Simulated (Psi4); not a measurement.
H$_{2}$S$_{2}$, charge +1, doublet, geometry from GFN2-xTB (a state made from the parent by changing its charge; the spin is typed, not shown lowest); Psi4 1.11 with B3LYP/6-31G*.

This input is right and runs as meant.

Here is a job for Psi4.
```
memory 2 GB

molecule mol {
1 2
  S    -0.809559   -0.037650    0.594607
  S     0.809559    0.037650   -0.594607
  H    -1.718631   -0.081268   -0.405146
  H     1.718631    0.081268    0.405146
}

set basis 6-31g*
set reference uks

energy('b3lyp')
print_variables()
```

It converges to -797.24171 Eh.

Edit:
```diff
 set reference uks
+set scf_type ri
```

Problem. What happens when this is run?

Solution. scf_type has a value that isn't offered. The program stops before any SCF cycle: `Fatal Error: RI is not a valid choice`.

Edit:
```diff
 set reference uks
+set maxiter 3
```

Problem. What happens when this is run?

Solution. maxiter is too small. The run doesn't converge: `Could not converge SCF iterations in 3 iterations.`.

Edit:
```diff
 1 2
-  S    -0.809559   -0.037650    0.594607
-  S     0.809559    0.037650   -0.594607
-  H    -1.718631   -0.081268   -0.405146
-  H     1.718631    0.081268    0.405146
+S    -0.80955851   -0.03765018    0.59460666
+S     0.80955851    0.03765018   -0.59460666
+S     0.80955851    0.03765018   -0.59460666
+H    -1.71863123   -0.08126760   -0.40514565
+H     1.71863123    0.08126760    0.40514566
 }
```

Problem. What does the program do after this edit?

Solution. The line of atom 2 was pasted twice. The program stops before any SCF cycle: `qcelemental.exceptions.ValidationError: Following atoms are too close: [(1, np.int64(2), np.float64(0.0))]`.

Edit:
```diff
+units bohr
 }
```

Problem. What does the program do after this edit?

Solution. Units bohr was typed over coordinates in ångström. The run ends without an error, but with the wrong result: -793.33793 Eh against -797.24171 Eh for the correct input (3.90 Eh). Signs: nuclear repulsion 163.90 Eh in place of 86.73 Eh.
